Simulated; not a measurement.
Values are calculated unless marked as measured or tabulated.
Problem. Mt0.875+, configuration [He] 2s(up 1, down 0.125) 2p6 3s2 3p6 3d10 4s2 4p6 4d10 4f14 5s2 5p6 5d10 5f14 6s2 6p6 6d7 7s2 (fractional occupations, a model configuration). Level of theory: non-relativistic Kohn-Sham, TPSS, spin-polarised, spherical densities, point nucleus; open shells are filled with parallel spins first (spin-orbit coupling, left out, can overturn this in heavy ions); meta-GGA in the generalised Kohn-Sham scheme; relativity is left out, which matters for an element this heavy (a radial shooting solver on a logarithmic mesh with Libxc functionals). Some entries of the table are withheld. Estimate them.

orbital   occ.  eigenvalue (hartree)  r(max) (bohr)  <r^2> (bohr^2)
1s up        1             -5266.570       0.009204       0.0002562
1s down      1             -5265.907       0.009205       0.0002562
2s up        1             -952.3686        0.04950        0.003870
2s down  0.125             -951.3504        0.04951        0.003873
2p up        3             -927.5456        0.03824        0.002828
2p down      3             -926.6982        0.03823        0.002828
3s up        1             -255.5720         0.1321         0.02262
3s down      1             -255.4461         0.1321         0.02263
3p up        3             -242.8677         0.1232         0.02043
3p down      3             -242.7976         0.1232         0.02043
3d up        5             -219.4316        0.09512         0.01514
3d down      5             -219.2070        0.09522         0.01516
4s up        1             -71.46865         0.2811         0.09537
4s down      1             -71.43409         0.2812         0.09541
4p up        3             -65.15736         0.2764         0.09394
4p down      3             -65.13723         0.2764         0.09396
4d up        5             -53.33282         0.2617         0.08909
4d down      5             -53.27374         0.2619         0.08918
4f up        7             -36.41964         0.2148         0.07608
4f down      7             -36.41215         0.2148         0.07608
5s up        1             -17.31563         0.5525          0.3660
5s down      1             -17.30058         0.5527          0.3663
5p up        3             -14.56515         0.5610          0.3857
5p down      3             -14.55475         0.5612          0.3858
5d up        5              -9.58040         0.5791          0.4355
5d down      5              -9.56106         0.5795          0.4358
5f up        7              -3.19579         0.6206          0.6019
5f down      7              -3.18323         0.6206          0.5983
6s up        1              -2.96493          1.131           1.665
6s down      1              -2.90530          1.127           1.653
6p up        3              -2.08584            (1)           1.979
6p down      3              -2.01982            (2)           1.969
6d up        5              -0.72776          1.437             (3)
6d down      2              -0.65766          1.439             (4)
7s up        1              -0.41071          2.744             (5)
7s down      1              -0.38589          2.806             (6)

Solution. 
(1) 6p up r(max) (bohr): 1.204
(2) 6p down r(max) (bohr): 1.199
(3) 6d up <r^2> (bohr^2): 3.403
(4) 6d down <r^2> (bohr^2): 3.512
(5) 7s up <r^2> (bohr^2): 11.00
(6) 7s down <r^2> (bohr^2): 11.62

Run time: the calculation behind this took 0.2 s on one thread (processor not recorded).
